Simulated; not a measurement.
Valence configurations of neutral thorium (all share [Rn]). Calculated with a radial shooting solver on a logarithmic mesh with Libxc functionals: Dirac Kohn-Sham, BLYP, spin-unpolarised, spherical densities, point nucleus; open shells fill j = l - 1/2 first. Energies are relative to 6d2 7s2; eigenvalues in eV.

[
 {"valence": "6d2 7s2", "E (eV)": "0.000", "e(5f5/2)": "-", "e(6d3/2)": "-3.062", "e(7p1/2)": "-", "e(7s1/2)": "-4.170"},
 {"valence": "5f0.5 6d2 7s1.5", "E (eV)": "0.681", "e(5f5/2)": "-1.759", "e(6d3/2)": "-2.409", "e(7p1/2)": "-", "e(7s1/2)": "-3.842"},
 {"valence": "5f0.5 6d1.5 7s2", "E (eV)": "-0.009", "e(5f5/2)": "-2.245", "e(6d3/2)": "-2.698", "e(7p1/2)": "-", "e(7s1/2)": "-4.023"},
 {"valence": "6d2 7s1 7p1", "E (eV)": "2.709", "e(5f5/2)": "-", "e(6d3/2)": "-3.818", "e(7p1/2)": "-1.972", "e(7s1/2)": "-4.749"},
 {"valence": "6d3 7s1", "E (eV)": "1.232", "e(5f5/2)": "-", "e(6d3/2)": "-2.449", "e(7p1/2)": "-", "e(7s1/2)": "-3.797"},
 {"valence": "6d2 7s0.5 7p1.5", "E (eV)": "4.114", "e(5f5/2)": "-", "e(6d3/2)": "-4.166", "e(7p1/2)": "-2.168", "e(7s1/2)": "-5.009"},
 {"valence": "6d1 7s2 7p1", "E (eV)": "1.925", "e(5f5/2)": "-", "e(6d3/2)": "-4.531", "e(7p1/2)": "-2.204", "e(7s1/2)": "-5.163"},
 {"valence": "6d2 7p2", "E (eV)": "5.550", "e(5f5/2)": "-", "e(6d3/2)": "-4.500", "e(7p1/2)": "-2.352", "e(7s1/2)": "-"},
 {"valence": "6d2 7s1.5 7p0.5", "E (eV)": "1.337", "e(5f5/2)": "-", "e(6d3/2)": "-3.451", "e(7p1/2)": "-1.761", "e(7s1/2)": "-4.470"}
]

NIST lists [Rn] 6d2 7s2 as the ground configuration; this level of theory puts 5f0.5 6d1.5 7s2 lower, by 0.009 eV. The energies are those of spherical spin-averaged densities, not of single terms. No valid solution was reached for [Rn] 5f2 7s2.

Timing: 10 timed runs behind this (1 unconverged or failed) lasted 0.17 to 1.8 s of wall time each (median 0.18 s), on one thread (processor not recorded).
